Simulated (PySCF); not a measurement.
Order these species by their calculated properties.

All species are isolated and taken at one optimised geometry, non-relativistic unless stated; the electronic structure was computed with PySCF and density fitting.

The conformers computed, where there is a choice (atom-mapped SMILES and torsion angles):
- `[CH3:1][CH2:2]/[C:3]([CH3:4])=[C:5](/[CH3:6])[N:7]([CH3:8])[CH3:9]`: C1–C2–C3–C4 71°, C3–C5–N7–C8 101°
- `[O:1]=[CH:2][C:3]([SiH3:4])([SiH3:5])[SiH2:6][C:7]([F:8])([F:9])[F:10]`: O1–C2–C3–Si4 113°, C2–C3–Si6–C7 -73°, C3–Si6–C7–F8 -83°
- `[F:1][CH:2]([F:3])[C@@:4]12[C@H:5]3[CH2:6][C@@H:7]1[C@@H:8]2[CH2:9]3`: F1–C2–C4–C5 -59°
- `[CH3:1]/[N:2]=[CH:3]/[CH2:4][C@H:5]([CH3:6])[CH:7]([CH3:8])[CH3:9]`: N2–C3–C4–C5 126°, C3–C4–C5–C6 -65°, C4–C5–C7–C8 -165°
- `[CH3:1][S:2]/[CH:3]=[CH:4]/[C@@H:5]([CH3:6])[SiH2:7][SiH3:8]`: C1–S2–C3–C4 177°, C3–C4–C5–C6 139°, C4–C5–Si7–Si8 53°
- `[CH3:1][CH2:2][C:3]([F:4])([F:5])[O:6]/[C:7]([CH3:8])=[N:9]\[CH3:10]`: C1–C2–C3–F4 57°, C2–C3–O6–C7 180°, C3–O6–C7–C8 0°
- `[CH:1]#[C:2][CH2:3]/[P:4]=[P:5]/[c:6]1[cH:7][cH:8][o:9][cH:10]1`: C2–C3–P4–P5 -2°, P4–P5–C6–C7 -159°
- `[CH3:1][CH2:2][NH:3][SiH2:4][C@@H:5]([CH3:6])[N:7]([CH3:8])[CH3:9]`: C1–C2–N3–Si4 -88°, C2–N3–Si4–C5 173°, N3–Si4–C5–C6 -170°, Si4–C5–N7–C8 -71°
- `[CH3:1][CH:2]([CH3:3])[NH:4][CH2:5][CH:6]([F:7])[F:8]`: C1–C2–N4–C5 75°, C2–N4–C5–C6 174°, N4–C5–C6–F7 171°

The conformers of `C#C[C@@H]1C=C[SiH2][Si@@H]1O[SiH3]` and `C=CCN1C[C@@H](C)C=N1` aren't listed.

Question: Rank by dipole moment, highest first (PBE0/pcSseg-1 at GFN2-xTB geometries).
A. `FC(F)[C@@]12[C@H]3C[C@@H]1[C@@H]2C3`
B. `O=CC([SiH2]C(F)(F)F)([SiH3])[SiH3]`
C. `CC/C(C)=C(/C)N(C)C`
D. `N(=C\C[C@@H](C(C)C)C)/C`
E. `CS/C=C/[C@@H](C)[SiH2][SiH3]`

Answer: B (4.35 D), A (2.33 D), E (1.54 D), D (1.35 D), C (0.67 D).

Question: Give the two extremes of that set in atomic units.

Answer: `CC/C(C)=C(/C)N(C)C`: 0.27 au; `O=CC([SiH3])([SiH3])[SiH2]C(F)(F)F`: 1.71 au.

Question: Rank by HOMO–LUMO gap, lowest first (PBE0/pcSseg-1 at GFN2-xTB geometries).
A. `C#CC/P=P/C1=COC=C1`
B. `CS/C=C/[C@@H](C)[SiH2][SiH3]`
C. `CCN[SiH2][C@@H](C)N(C)C`
D. `CCC(F)(F)O/C(C)=N\C`
E. `C#C[C@@H]1C=C[SiH2][Si@@H]1O[SiH3]`

Answer: A (3.94 eV), B (5.69 eV), E (6.50 eV), C (6.94 eV), D (7.75 eV).

Question: Give the two extremes of that set in kcal/mol.

Answer: `C#CC/P=P/c1ccoc1`: 91 kcal/mol; `CCC(F)(F)O/C(C)=N\C`: 179 kcal/mol.

Question: Rank by smallest rotational constant, lowest first (GFN2-xTB).
A. `CC/C(C)=C(/C)N(C)C`
B. `CS/C=C/[C@H]([SiH2][SiH3])C`
C. `C/N=C/C[C@H](C)C(C)C`
D. `CCC(F)(F)O/C(C)=N\C`
E. `FC(F)CNC(C)C`

Answer: B (0.471 GHz), C (0.641 GHz), D (0.704 GHz), E (0.771 GHz), A (0.922 GHz).

Question: By how much do the two ends of that ranking differ?

Answer: By 0.451 GHz, between `CC/C(C)=C(/C)N(C)C` and `CS/C=C/[C@@H](C)[SiH2][SiH3]`.

Question: Rank by HOMO energy, highest first (PBE0/pcSseg-1 at GFN2-xTB geometries).
A. `C([C@]12[C@@H]3[C@H]1C[C@H]2C3)(F)F`
B. `C=CCN1C[C@@H](C)C=N1`
C. `CC/C(C)=C(/C)N(C)C`
D. `CCC(F)(F)O/C(C)=N\C`
E. `C/N=C/C[C@H](C)C(C)C`

Answer: B (-5.73 eV), C (-5.83 eV), E (-6.97 eV), D (-7.43 eV), A (-7.64 eV).

Question: By how much do the two ends of that ranking differ?

Answer: By 1.91 eV, between `C=CCN1C[C@@H](C)C=N1` and `FC(F)[C@@]12[C@H]3C[C@@H]1[C@@H]2C3`.

Run times: 11 timed runs behind this (PBE0/pcSseg-1 NMR shielding; inputs of 16 to 27 atoms) took 40 s to 2.1 min of wall time each (median 71 s), on one thread of various AMD EPYC, Arm Neoverse and Intel Xeon processors (where recorded). Some hosts were shared, so the times are rough.
